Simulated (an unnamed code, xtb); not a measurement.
**Two structures of C2H8MgSn**

We compare I, a singlet given by its coordinates, with II, `C[CH2][SnH2][MgH]`, a singlet. Both are isolated molecules in the gas phase, relaxed with r2SCAN-D4/def2-SVP; the shapes shown needn't be the lowest conformers.

I (Å):

| atom | x (Å) | y (Å) | z (Å) |
| --- | --- | --- | --- |
| C | 1.2569 | 0.3707 | 0.1061 |
| C | 0.2504 | -0.4879 | -0.6597 |
| Mg | 0.3986 | -0.0219 | -3.1337 |
| Sn | -1.5726 | 0.7888 | -1.3837 |
| H | 0.7508 | 1.0346 | 0.8271 |
| H | 1.9826 | -0.2351 | 0.6761 |
| H | 1.8379 | 1.0279 | -0.5641 |
| H | -0.2736 | -1.1773 | 0.0241 |
| H | 0.8005 | -1.2041 | -1.3174 |
| H | -0.3059 | 1.7004 | -2.4426 |
| H | -1.5724 | -0.3030 | -2.9171 |
| H | 1.6683 | -0.5590 | -4.1290 |

Close contacts (Å): C1–C2 1.53, C2–Mg3 2.52, C2–Sn4 2.34, Mg3–Sn4 2.76, C1–H5 1.10, C1–H6 1.10, C1–H7 1.10, C2–H8 1.10, C2–H9 1.12, Mg3–H9 2.20, Mg3–H10 1.98, Mg3–H11 2.00, Mg3–H12 1.70, Sn4–H10 1.89, Sn4–H11 1.88.

II (Å):

```yaml
atoms:
  - { symbol: C, position_ang: [-0.3350, -1.2282, 1.7912] }
  - { symbol: C, position_ang: [-0.9861, 0.0118, 1.1900] }
  - { symbol: Mg, position_ang: [2.1748, 0.5204, -1.5527] }
  - { symbol: Sn, position_ang: [-0.5095, 0.3215, -0.9299] }
  - { symbol: H, position_ang: [-0.6181, -1.3678, 2.8496] }
  - { symbol: H, position_ang: [0.7670, -1.1725, 1.7596] }
  - { symbol: H, position_ang: [-0.6276, -2.1465, 1.2553] }
  - { symbol: H, position_ang: [-2.0856, -0.0480, 1.2501] }
  - { symbol: H, position_ang: [-0.6868, 0.9239, 1.7328] }
  - { symbol: H, position_ang: [-1.4498, 1.6922, -1.4147] }
  - { symbol: H, position_ang: [-1.2865, -1.0039, -1.7322] }
  - { symbol: H, position_ang: [3.8360, 0.6465, -1.9284] }
```

**Question.** Which of the two would you expect CCSD(T)/def2-SVP + ΔMP2/def2-TZVPP electronic energies to favour?

**Answer.** Structure I; the calculation gives E(II) − E(I) = +6.9 kcal/mol.

The same difference at several levels:

| level | geometry | E(II) − E(I) (kcal/mol) | departure from the last row (kcal/mol) | job, with rough time for the two |
| --- | --- | --- | --- | --- |
| r2SCAN-D4/def2-SVP | r2SCAN-D4/def2-SVP | +6.7 | −0.3 | optimisation, 3 min |
| HF/def2-SVP | r2SCAN-D4/def2-SVP | −4.7 | −11.6 | part of the CCSD(T) run |
| MP2/def2-SVP | r2SCAN-D4/def2-SVP | +1.1 | −5.9 | part of the CCSD(T) run |
| CCSD(T)/def2-SVP | r2SCAN-D4/def2-SVP | +2.1 | −4.8 | single point |
| CCSD(T)/def2-SVP + ΔMP2/def2-TZVPP | r2SCAN-D4/def2-SVP | +6.9 |  | single point, 59 s |

HF/def2-SVP puts the two in the other order. The largest departure from CCSD(T)/def2-SVP + ΔMP2/def2-TZVPP is that of HF/def2-SVP, 11.6 kcal/mol. Levels run at GFN2-xTB geometries aren't shown. The last row adds to CCSD(T) the change of the MP2 difference between the two basis sets, here +4.8 kcal/mol, a large step that makes the value less sure.

With harmonic frequencies from r2SCAN-D4/def2-SVP (ideal gas, rigid rotor, one conformer each, 298.15 K, 1 atm): on the last row, ΔE + ΔZPE = +7.0 kcal/mol. A mode under 50 cm⁻¹ makes harmonic enthalpies and free energies unreliable, so none is given.

The correlated steps freeze 7 core orbitals; the filled d shell of Sn is correlated; the last core shell of Mg is correlated, in a basis made for valence electrons. Atoms past krypton carry core potentials in the def2 sets and no spin–orbit term is included. Run with the unnamed code; the last row on 2 threads of Arm Neoverse V1 on a shared host.
